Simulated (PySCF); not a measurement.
## How methods differ on the ionisation energy of Fm⁶⁵⁺

Fm⁶⁵⁺ [Ar] 3d10 4s2 4p5 (2P) → Fm⁶⁶⁺ [Ar] 3d10 4s2 4p4 (3P), as a difference of total energies. Computed with PySCF 2.14 in an uncontracted even-tempered set (17 s from 11 bohr⁻², ratio 2.5; 14 p from 14 bohr⁻², ratio 2.5; 7 d from 25 bohr⁻², ratio 2.5; 4 f from 69 bohr⁻², ratio 2.7; 4 g from 100 bohr⁻², ratio 2.7), with the spin-free X2C one-electron Hamiltonian (Gaussian nucleus). Correlated levels: outer shells: [Ne] frozen; virtual orbitals above 40 to 60 times the deepest correlated orbital energy dropped. The calculations carry no spin-orbit coupling.

```
                method  ionisation energy (eV)
                   UHF                  4802.0
                   LDA                  4805.2
                   PBE                  4804.4
                  PBE0                  4804.3
                r2SCAN                  4804.4
               r2SCANh                  4804.4
             BHandHLYP                  4804.1
    MP2 (outer shells)                  4803.7
SCS-MP2 (outer shells)                  4803.6
```

Spin-orbit coupling is strong in these open shells (close to jj coupling). The scalar numbers leave it out and a first-order estimate fails, so it can dominate the gap to the real levels.

Breit and QED terms and the two-electron picture change are absent.

For comparison: 4670 ± 30 eV (theoretical estimate listed by NIST; NIST Atomic Spectra Database, ionization energies).
